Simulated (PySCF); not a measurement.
# A fit for the 33S shielding

GIAO PBE0/pcSseg-1 on GFN2-xTB geometries (PySCF 2.14.0 with density-fitted response routines, gas phase, non-relativistic):

| SMILES | Hirshfeld charge (e) of S | σ(S) (ppm) |
| --- | --- | --- |
| C=C(OCC)[SiH2]OC(C)=S | -0.199 | -81.2 |
| C=C([SiH2]OC(C)=S)C(=O)O | -0.155 | 15.0 |
| C=C([SiH2]OC(C)=S)C(C)=O | -0.160 | 9.1 |
| C=C([SiH2]OC(C)=S)C1CC1 | -0.157 | 6.7 |
| C=C(C[SiH3])[SiH2]OC(C)=S | -0.155 | 4.5 |
| C=C(COC)[SiH2]OC(C)=S | -0.162 | 18.1 |
| C=C(CC)[SiH2]OC(C)=S | -0.157 | 8.1 |
| C=C(OC)[SiH2]OC(C)=S | -0.164 | 6.5 |
| C#CC(=C)[SiH2]OC(C)=S | -0.161 | 23.2 |
| C=C[SiH2]OC(C)=S | -0.159 | 7.3 |
| C=C(C=O)[SiH2]OC(C)=S | -0.159 | 17.2 |

Q: Fit σ(S) as a line in the Hirshfeld charge of S. How well does it hold?

A: σ = 355.0 + 2165.0 x, with x in e; correlation +0.94, rms deviation 9.3 ppm, largest 16.7 ppm at `C#CC(=C)[SiH2]OC(C)=S`. A charge says how many electrons sit at the atom, not how easily they circulate, so such a line holds only within like compounds.

Q: A further member, `C=C(OC=O)[SiH2]OC(C)=S`, has x = -0.199. What does the line predict, and what does the calculation give?

A: The line gives -75.8 ppm; the calculation -86.7 ppm, a difference of -10.9 ppm, within the usual scatter of the fit.

Time and hardware: 12 timed runs behind this (PBE0/pcSseg-1 NMR shielding; inputs of 15 to 22 atoms) took 41 s to 3.1 min of wall time each (median 90 s), on one thread of various Arm Neoverse and Intel Xeon processors. The hosts were shared with other jobs.
